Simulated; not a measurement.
Problem. Spin polarisation of the 5d4 shell in neutral tungsten. Start: [Xe] 4f14 5d(up 2, down 2) 6s2; electrons of 5d are moved from spin down to spin up, other shells keep equal spins. Calculated with a radial shooting solver on a logarithmic mesh with Libxc functionals: scalar-relativistic Kohn-Sham, PBEsol, spin-polarised, spherical densities, finite nucleus; Fermi nuclear charge, rms radius of each element as measured or else 0.836 A^(1/3) + 0.57 fm. Estimate the energy gained and the exchange splitting at a moment of 4 Bohr magnetons.

Solution. At moment 4 the spin-polarisation energy is -2.320 eV and the 5d exchange splitting 2.333 eV, that is 0.583 eV per Bohr magneton; E = -I m^2/4 would give I = 0.580 eV.

Timing: two timed runs behind this took 0.28 s of wall time each, on one thread (processor not recorded).
